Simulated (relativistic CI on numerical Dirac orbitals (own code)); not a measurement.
# Inner-shell lines of Pt LVIII

Computed by Dirac-Coulomb-Breit CI, KLI orbitals optimised for each configuration, QED by a radiative potential, valence Slater integrals scaled by 0.85 (own radial code, finite nucleus).

CI space (outside the closed core 1s2 2s2 3s2 3p6): 2p6 3d3, 2p5 3d4, 2p5 3d3 4s. Levels of other configurations are missing.

The table holds the strongest lines. The upper levels have an inner-shell vacancy. Auger decay, open to those above the ionisation limit, is not computed, and radiative decays to configurations outside the model are missing too. Absolute energies can be off by a few tenths of a per cent, and at this charge the scaling can make term splittings too narrow, so close lines can change order. LS names give the leading component, which can be well under half, for lower levels too. Brackets number the levels in order of energy.

| λ (Å) | Upper | Lower | A (s⁻¹) | gA (s⁻¹) |
| --- | --- | --- | --- | --- |
| 1.2659 | 2p5 3d4 4F°_9/2 [131] | 2p6 3d3 2G_9/2 [17] | 1.87e+15 | 1.87e+16 |
| 1.26539 | 2p5 3d4 2F°_5/2 [34] | 2p6 3d3 2D_3/2 [1] | 2.72e+15 | 1.63e+16 |
| 1.26519 | 2p5 3d4 2H°_11/2 [111] | 2p6 3d3 2H_11/2 [11] | 2.48e+15 | 2.98e+16 |
| 1.26484 | 2p5 3d4 2G°_7/2 [73] | 2p6 3d3 2G_7/2 [5] | 2.55e+15 | 2.04e+16 |
| 1.26481 | 2p5 3d4 2H°_9/2 [108] | 2p6 3d3 4F_9/2 [9] | 2.42e+15 | 2.42e+16 |
| 1.2648 | 2p5 3d4 2D°_3/2 [35] | 2p6 3d3 2D_3/2 [1] | 2.99e+15 | 1.20e+16 |
| 1.26472 | 2p5 3d4 2D°_5/2 [82] | 2p6 3d3 2D_5/2 [7] | 2.99e+15 | 1.80e+16 |
| 1.26456 | 2p5 3d4 2H°_9/2 [76] | 2p6 3d3 2H_9/2 [4] | 2.85e+15 | 2.85e+16 |
| 1.26432 | 2p5 3d4 4P°_5/2 [117] | 2p6 3d3 4P_5/2 [13] | 2.02e+15 | 1.21e+16 |
| 1.26393 | 2p5 3d4 2G°_7/2 [112] | 2p6 3d3 4F_9/2 [9] | 1.57e+15 | 1.25e+16 |
| 1.26375 | 2p5 3d4 2D°_5/2 [124] | 2p6 3d3 2F_7/2 [14] | 2.29e+15 | 1.38e+16 |
| 1.26344 | 2p5 3d4 2G°_9/2 [122] | 2p6 3d3 2H_11/2 [11] | 2.92e+15 | 2.92e+16 |
| 1.26314 | 2p5 3d4 2F°_7/2 [133] | 2p6 3d3 2G_9/2 [17] | 3.08e+15 | 2.46e+16 |
| 1.08523 | 2p5 3d4 2H°_11/2 [160] | 2p6 3d3 2H_11/2 [11] | 2.00e+15 | 2.41e+16 |
| 1.08504 | 2p5 3d4 4F°_9/2 [181] | 2p6 3d3 2G_9/2 [17] | 1.47e+15 | 1.47e+16 |
| 1.0848 | 2p5 3d4 2G°_7/2 [158] | 2p6 3d3 4F_9/2 [9] | 1.62e+15 | 1.29e+16 |
| 1.08474 | 2p5 3d4 2H°_11/2 [182] | 2p6 3d3 2G_9/2 [17] | 1.78e+15 | 2.14e+16 |
| 1.08457 | 2p5 3d4 2F°_7/2 [192] | 2p6 3d3 2D_5/2 [19] | 1.66e+15 | 1.33e+16 |
| 1.08457 | 2p5 3d4 2F°_7/2 [144] | 2p6 3d3 2H_9/2 [4] | 2.03e+15 | 1.62e+16 |
| 1.08387 | 2p5 3d4 2G°_9/2 [166] | 2p6 3d3 2H_11/2 [11] | 1.24e+15 | 1.24e+16 |

The calculation behind this needed 0.49 s of wall time on one thread (processor not recorded).
